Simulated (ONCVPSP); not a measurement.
Po (Z = 84), ONCV: configuration errors across variants

| Item | Value |
| --- | --- |
| Element | Po (Z = 84) |
| Generator | ONCVPSP 4.0.1 |
| Type | optimised norm-conserving Vanderbilt (ONCV) |
| Functional | PBE |
| Relativity | scalar-relativistic |
| Frozen core | [Xe] 4f14 |
| Valence charge | 16 |
| Reference configuration | 5d10 6s2 6p3 (charge +1) |
| Partial waves | 6s: rc 1.85 bohr, ncon 4, nbas 8, qcut 3.4 1/bohr, 1 projector; 6p: rc 2.00 bohr, ncon 4, nbas 7, qcut 3.5 1/bohr, 1 projector; 5d: rc 1.80 bohr, ncon 4, nbas 9, qcut 8.8 1/bohr, 2 projectors, debl 1.6 Ha |
| Local potential | polynomial inside 1.30 bohr (lpopt 5, dvloc0 3 Ha) |
| Core correction | Teter function, fcfact 2, rcfact 1.5 |

All-electron excitation energies from the reference (eV): (1) 5d10 6s2 6p4 -9.210; (2) 5d10 6s2 6p2 16.996; (3) 5d10 6s0 6p6 14.022.

4 further variants failed, have other tests or too few solved ones, and are left out.

A true bound ghost makes a file unfit for plane-wave use even where its test errors are small: the radial tests pick states by their node count and pass the ghost by.

Errors AE − PS in meV (a dash: test not solved or not reliable):

```tsv
change	(1)	(2)	(3)	bound ghosts	GHOST(+) flags above zero
base	+0.9	-11	-38	s, p	none
s: qcut 2.2; p: qcut 2.2; d: qcut 5.6	-0.1	-12	-57	s, p	none
s: qcut 3.1; p: qcut 3.2; d: qcut 8	+0.6	-11	-41	s, p	none
```

(1) Give the same row for: s: qcut 2.6; p: qcut 2.7; d: qcut 6.7.

Results:

(1) +0.1, -12, -48; bound ghosts: s, p; GHOST(+) flags above zero: none.

Run times: 4 timed runs behind this needed 4.4 to 4.7 s of wall time each, on one thread (processor not recorded).
